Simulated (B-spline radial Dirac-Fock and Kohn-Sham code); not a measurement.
## Atomic berkelium: differential elastic cross section for positrons at 3.93 keV

Level of theory: relativistic (Dirac) partial waves in the static field of the Dirac-Fock atom, without polarisation or absorption potentials; a B-spline atomic structure program.

Input of the calculation (task.json; shells as n, l, electrons):

```json
{"items": [{
  "Z": 97,
  "q": 0,
  "cfg": [[1, 0, 2], [2, 0, 2], [2, 1, 6], [3, 0, 2], [3, 1, 6], [3, 2, 10], [4, 0, 2], [4, 1, 6], [4, 2, 10], [4, 3, 14], [5, 0, 2], [5, 1, 6], [5, 2, 10], [5, 3, 9], [6, 0, 2], [6, 1, 6], [7, 0, 2]],
  "A": 247,
  "rrms": 5.8153,
  "do": "elastic",
  "energies": [[3930.0, 1]],
  "theta": [0, 0.5, 1, 2, 4, 8, 12, 16, 24, 32, 45, 60, 75, 90, 105, 120, 135, 150, 165, 180]
}]}
```

Run with: `python xray2_run.py task.json out`

```
θ (°)  dσ/dΩ (a₀²/sr)
    0             469
  0.5             446
    1             386
    2             240
    4            82.1
    8            15.7
   12            4.82
   16            2.15
   24           0.695
   32           0.307
   45           0.113
   60          0.0488
   75          0.0261
   90          0.0162
  105          0.0112
  120         0.00847
  135         0.00688
  150         0.00596
  165         0.00548
  180         0.00532
```

The total elastic cross section is 6.40 a₀², the first transport cross section 0.286 a₀² and the second, weighted with (3/2) sin²θ, 0.574 a₀². The mean deflection is ⟨1 − cos θ⟩ = 0.0448, and 0.90 % of the collisions scatter beyond 90°.

Phase shifts modulo π (rad) for κ = −1 to −5: 0.980, -0.976, -0.107, 0.530, 1.007.
